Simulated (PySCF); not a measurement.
Finite-field polarisability of Bi⁺ (bismuth, charge +1)

[Xe] 4f14 5d10 6s2 6p2, high-spin 3P determinant. Computed with PySCF 2.14 in aug-cc-pwCVTZ-PP with ECP60MDF (8s7p6d4f1g, 96 functions), with scalar relativity through the core potential. Frozen: 5s2 5p6 5d10. Energy changes in a uniform field (μhartree):

```csv
axis,F (au),HF,MP2,CCSD,CCSD(T)
x,0.0029,-101.769,-101.682,-101.768,-101.832
x,0.0058,-407.170,-406.823,-407.159,-407.414
y,0.0026,-99.124,-99.013,-99.174,-99.241
y,0.0052,-396.727,-396.279,-396.921,-397.189
```

By symmetry the remaining axis equals y.

Q: Derive α along x at CCSD(T) from the two fields.

A: With ΔE = −αF²/2 − γF⁴/24, α = −(16 ΔE(F) − ΔE(2F))/(6F²) = 24.22 bohr³.

Q: And the mean polarisability at each level?

A: The components xx, yy, zz at CCSD(T) are 24.22, 29.36, 29.36, the third axis being equal by symmetry to one of the two computed. Means: HF 27.61, MP2 27.59, CCSD 27.62, CCSD(T) 27.64 bohr³.

Spin-orbit coupling is strong in this species (close to jj coupling), so the high-spin LS determinant is a model state, not a physical level.
